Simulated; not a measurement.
`OB([SiH3])CF` + `[Cl][GaH][Cl]` → `OB(Cl)CF` + `[SiH3][GaH][Cl]`  (redistribution)

Calculated with an electronic-structure code (gas phase, PBE0-D4/def2-TZVP geometries, no zero-point term in ΔE). CBS: MP2 limit from def2 TZ/QZ plus the TZ coupled-cluster correction, frozen cores. For Ga outer-core shells are correlated without core-valence functions, which leaves a few kJ/mol of doubt a bond. Scalar relativity is left out up to krypton. One conformer a species, not always the lowest.

| species | CCSD(T)/CBS(def2) energy (Eh) |
| --- | --- |
| `OB([SiH3])CF` | -530.52809 |
| `[Cl][GaH][Cl]` | -2844.19972 |
| `OB(Cl)CF` | -699.48474 |
| `[SiH3][GaH][Cl]` | -2675.24391 |

Problem. Work out ΔE.

Solution. ΔE = (-699.48474) + (-2675.24391) − (-530.52809) − (-2844.19972) = -0.00084 Eh = -0.02 eV.

Largest T1 diagnostic among the species: 0.013.

In def2-TZVPP, CCSD(T) changes the Hartree–Fock value by −0.12 eV (the triples alone add −0.01 eV) and MP2 changes it by −0.13 eV.

Wall-clock times of runs on species here: PBE0-D4/def2-TZVP vibrational analysis (3 runs), 53 s to 2 min each. They ran on 2 threads of AMD EPYC 7R13 or Arm Neoverse V2 (where recorded). Some shared hosts; development build.
